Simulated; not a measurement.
Nudged elastic band run: CuSi16H4

Input:

```yaml
crystal:
  lattice:
    - [7.67918, 0.0, 0.0]
    - [3.83959, 6.650365, 0.0]
    - [0.0, 0.0, 17.418765]
  atoms:
    - { symbol: H, position: [0.1666667, 0.1666667, 0.0574094] }
    - { symbol: H, position: [0.6666667, 0.1666667, 0.0574094] }
    - { symbol: H, position: [0.1666667, 0.6666667, 0.0574094] }
    - { symbol: H, position: [0.6666667, 0.6666667, 0.0574094] }
    - { symbol: Si, position: [0.1666667, 0.1666667, 0.1435234] }
    - { symbol: Si, position: [0.6666667, 0.1666667, 0.1435234] }
    - { symbol: Si, position: [0.1666667, 0.6666667, 0.1435234] }
    - { symbol: Si, position: [0.6666667, 0.6666667, 0.1435234] }
    - { symbol: Si, position: [-0.16407515, 0.33203859, 0.17781885] }
    - { symbol: Si, position: [0.33542963, 0.33518192, 0.18818904] }
    - { symbol: Si, position: [-0.18117853, 0.84059578, 0.19345449] }
    - { symbol: Si, position: [0.33537919, 0.82941309, 0.18819428] }
    - { symbol: Si, position: [-0.11818311, 0.30889012, 0.30551008] }
    - { symbol: Si, position: [0.41250235, 0.29793994, 0.32083716] }
    - { symbol: Si, position: [-0.05429244, 0.77705562, 0.36210551] }
    - { symbol: Si, position: [0.41251796, 0.78943366, 0.32085761] }
    - { symbol: Si, position: [0.08261826, -0.00571601, 0.37032911] }
    - { symbol: Si, position: [0.62219582, -0.06115151, 0.31485409] }
    - { symbol: Si, position: [0.0827277, 0.42294226, 0.37035224] }
    - { symbol: Si, position: [0.57479084, 0.46251459, 0.37742483] }
    - { symbol: Cu, position: [0.88917166, 0.30650533, 0.4377342] }
magnetization:
  spin_polarized: true
basis:
  ecutwfc: 420.0
kpoints:
  mp_grid: { grid: [2, 2, 1] }
hamiltonian:
  xc: lda
  pseudopotentials: { kind: paw, paw: { folder: soft_1 } }
scf:
  occupations: { method: gaussian, width: 0.02 }
  lower_state_search: "off"
neb:
  images: 3
  f_tol: 0.05
  initial_path: linear
  max_iterations: 48
  optimiser: lbfgs
  spring: 1.0
  constraints: [{ sites: [0, 1, 2, 3, 4, 5, 6, 7] }]
  final_atoms:
    - { symbol: H, position: [0.1666667, 0.1666667, 0.0574094] }
    - { symbol: H, position: [0.6666667, 0.1666667, 0.0574094] }
    - { symbol: H, position: [0.1666667, 0.6666667, 0.0574094] }
    - { symbol: H, position: [0.6666667, 0.6666667, 0.0574094] }
    - { symbol: Si, position: [0.1666667, 0.1666667, 0.1435234] }
    - { symbol: Si, position: [0.6666667, 0.1666667, 0.1435234] }
    - { symbol: Si, position: [0.1666667, 0.6666667, 0.1435234] }
    - { symbol: Si, position: [0.6666667, 0.6666667, 0.1435234] }
    - { symbol: Si, position: [-0.18117853, 0.34059575, 0.19345449] }
    - { symbol: Si, position: [0.33537919, 0.32941306, 0.18819428] }
    - { symbol: Si, position: [-0.16407515, 0.83203856, 0.17781885] }
    - { symbol: Si, position: [0.33542963, 0.83518189, 0.18818904] }
    - { symbol: Si, position: [-0.05429244, 0.27705559, 0.36210551] }
    - { symbol: Si, position: [0.41251796, 0.28943363, 0.32085761] }
    - { symbol: Si, position: [-0.11818311, 0.80889009, 0.30551008] }
    - { symbol: Si, position: [0.41250235, 0.79793991, 0.32083716] }
    - { symbol: Si, position: [0.0827277, -0.07705777, 0.37035224] }
    - { symbol: Si, position: [0.57479084, -0.03748544, 0.37742483] }
    - { symbol: Si, position: [0.08261826, 0.49428396, 0.37032911] }
    - { symbol: Si, position: [0.62219582, 0.43884846, 0.31485409] }
    - { symbol: Cu, position: [0.88917166, 0.8065053, 0.4377342] }
  order_check: true
```

Command:

```bash
$ dft run input.yaml --threads 2 --pin off --max-ram 5120MiB --backend cpu --events-out ev --progress --plain --runs-dir out
```

Output, in part (warnings, iteration lines):

```
NEB end point (image 0): max|allowed force component| = 1.662e-2 eV/Å (the criterion of neb.relax_end_points is 1.000e-2)
NEB end point (image 4): max|allowed force component| = 1.664e-2 eV/Å (the criterion of neb.relax_end_points is 1.000e-2)
NEB iter   1: max|band force component| = 7.026e0 eV/Å  barrier→ = 3.7896 eV  barrier← = 3.7896 eV  Δτ_max = 0.1520 Å  (89 SCF iters)
NEB iter   2: max|band force component| = 1.600e0 eV/Å  barrier→ = 1.9735 eV  barrier← = 1.9735 eV  Δτ_max = 0.0521 Å  (40 SCF iters)
NEB iter   3: max|band force component| = 1.064e0 eV/Å  barrier→ = 1.6921 eV  barrier← = 1.6921 eV  Δτ_max = 0.0846 Å  (35 SCF iters)
NEB iter   4: max|band force component| = 6.972e-1 eV/Å  barrier→ = 1.4316 eV  barrier← = 1.4316 eV  Δτ_max = 0.1265 Å  (38 SCF iters)
NEB iter   5: max|band force component| = 7.439e-1 eV/Å  barrier→ = 1.2937 eV  barrier← = 1.2937 eV  Δτ_max = 0.0107 Å  (31 SCF iters)
NEB iter   6: max|band force component| = 6.637e-1 eV/Å  barrier→ = 1.2600 eV  barrier← = 1.2600 eV  Δτ_max = 0.0905 Å  (21 SCF iters)
NEB iter   7: max|band force component| = 6.682e-1 eV/Å  barrier→ = 1.1487 eV  barrier← = 1.1487 eV  Δτ_max = 0.0116 Å  (28 SCF iters)
NEB iter   8: max|band force component| = 6.053e-1 eV/Å  barrier→ = 1.1313 eV  barrier← = 1.1313 eV  Δτ_max = 0.1343 Å  (21 SCF iters)
[... lines left out ...]
Error: NEB band did not converge after 48 iterations: max|band force component| = 3.37e-1 eV/Å (threshold 5.0e-2); raise `neb.max_iterations` in a new run, which can start from the last band evaluated (`neb.initial_path`, with `crystal.atoms` and `neb.final_atoms` set to its first and last images), …
```

It did not converge within its limit. The band didn't meet its force threshold, so its energies are provisional: the largest band force was still 0.34 eV/Å, and over the last iterations the top stayed at 0.37 eV. Neighbouring images lie up to 1.8 Å apart, so the band is torn or far too coarse. Limits of this set-up: coarse k mesh, thin slab, slab without dipole correction, PAW files made for another functional.

Final band (atoms are numbered from 1 in the order of the input):

| image | path coordinate (Å) | energy (eV) | Si9–Si13 (Å) | Si11–Si18 (Å) | Si13–Cu21 (Å) |
| --- | --- | --- | --- | --- | --- |
| 0 | 0.00 | 0.00 | 2.25 | 2.49 | 2.30 |
| 1 | 1.75 | 0.03 | 2.29 | 2.85 | 2.50 |
| 2 | 3.52 | 0.37 | 2.43 | 3.31 | 2.46 |
| 3 | 5.30 | 0.00 | 2.45 | 3.77 | 3.48 |
| 4 | 6.99 | 0.00 | 3.06 | 3.89 | 4.07 |

The run took 19 min on 2 threads of Arm Neoverse V1 (shared host), peak memory 2.2 GiB.
